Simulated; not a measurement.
System: AlH5S, charge 0, singlet. AlH5S (SMILES S.[AlH3]).
B3LYP-D3(BJ)/def2-TZVP minimum from the program:
```
Al
H 1 1.5882
H 1 1.5882 2 119.18
H 1 1.5892 2 118.58 3 158.15
S 1 2.5760 2 95.24 4 102.86
H 5 1.3447 1 98.16 2 -167.13
H 5 1.3447 6 93.02 1 -98.69
```

Atomisation energy term by term, kcal/mol (programs: the program). Open shells are spin-unrestricted; no spin-orbit coupling. Cores are frozen in correlated methods. Rows without X2C or -DK are non-relativistic. CBS(X,Y): correlation extrapolated as X^-3, Hartree-Fock from the larger set (Q,5: extrapolated as (X+1)exp(-9√X)). A bracket is a step between two methods taken in the basis named. '+ core + X2C': CCSD(T) terms for core correlation (cc-pwCVTZ, 1s frozen past Ne) and scalar relativity (cc-pVTZ-DK). Where a partner has so few electrons that a lower coupled-cluster level is exact, that level stands in.

| term | basis | kcal/mol |
|---|---|---|
| Hartree-Fock | CBS(cc-pV(Q+d)Z,cc-pV(5+d)Z) | 306.80 |
| CCSD correlation | CBS(cc-pV(Q+d)Z,cc-pV(5+d)Z) | 100.70 |
| (T) | CBS(cc-pV(Q+d)Z,cc-pV(5+d)Z) | 3.63 |
| CCSDT(Q) - CCSD(T) | cc-pV(T+d)Z | 0.15 |
| core correlation | cc-pwCVTZ | -0.38 |
| scalar relativity | X2C, cc-pVTZ-DK | -0.84 |
| sum: De |  | 410.1 |

The step beyond CCSD(T) by other levels: CCSDT(Q) in cc-pV(D+d)Z 0.28 kcal/mol.
